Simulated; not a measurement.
Results of a calculation; reference values are marked as such.
Ionisation ladder of radon, from Rn XIX to Rn XXIII. Each ion is in the ground configuration listed by NIST, and IE = E(next ion) - E(this ion). Code: a radial shooting solver on a logarithmic mesh with Libxc functionals. Model: Dirac Kohn-Sham, PBE, spin-unpolarised, spherical densities, finite nucleus; open shells are shared between the two j in proportion to 2j + 1; Fermi nuclear charge, rms radius 5.6915 fm.

species            configuration  E (hartree)  IE, Delta-SCF (eV)  IE, NIST (eV)    kind  error (eV)
Rn XIX                 [Xe] 4f14  -23502.2560              489.46            488  theory        +1.5
Rn XX     [Kr] 4d10 4f14 5s2 5p5  -23484.2686              517.91            520  theory        -2.1
Rn XXI    [Kr] 4d10 4f14 5s2 5p4  -23465.2358              546.65            550  theory        -3.3
Rn XXII   [Kr] 4d10 4f14 5s2 5p3  -23445.1467              575.68            580  theory        -4.3
Rn XXIII  [Kr] 4d10 4f14 5s2 5p2  -23423.9910              604.97            640  theory       -35.0

Reference values: NIST Atomic Spectra Database (exp. = measured, semi-emp. = semi-empirical, theory = theoretical value adopted there). The ionisation energy per charge of the ion left behind rises most, in proportion, at Rn XXI ([Kr] 4d10 4f14 5s2 5p4), from 25.895 to 26.031 eV. Spin polarisation and multiplet splitting are left out, so open shells lie too high by an amount that depends on their filling. Sharing an open shell by 2j + 1 raises it above the true ground level by a part of the spin-orbit splitting, which enters the differences from NIST.

Beside tabulated values, note that spin-unpolarised runs miss the spin-polarisation part of the exchange energy of open shells.

Cost: 6 timed runs behind this needed 0.13 to 2.9 s of wall time each (median 0.14 s), on one thread (processor not recorded).
